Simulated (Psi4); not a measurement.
Input for Psi4:
```
memory 2 GB

molecule {
-1 2
  B    -1.19981755   -0.08734642   -0.45876641
  H    -1.78175842   -0.55188285    0.63830060
  H    -1.63315304    0.92607780   -0.70431803
  H    -1.51086004   -0.92790558   -1.39795533
  O     1.07541451    0.16613856    0.62310756
  C     0.37331687   -0.00073463   -0.24336154
}

set basis 3-21g
set reference uks

optimize('pbe0')
print_variables()
```

Q: Estimate the <S^2> that PBE0/3-21G (Psi4) returns for this input.

A: 0.752

Q: What is the computed total energy at the end of the optimisation (PBE0/3-21G)?

A: -278.003860 Ry

Q: Predict the nuclear repulsion energy from PBE0/3-21G.

A: 53.7347 Eh

A gas-phase anion may not be bound at this level; its values then depend on the basis.

These values belong to the state on which the SCF converged, which isn't shown to be the lowest.
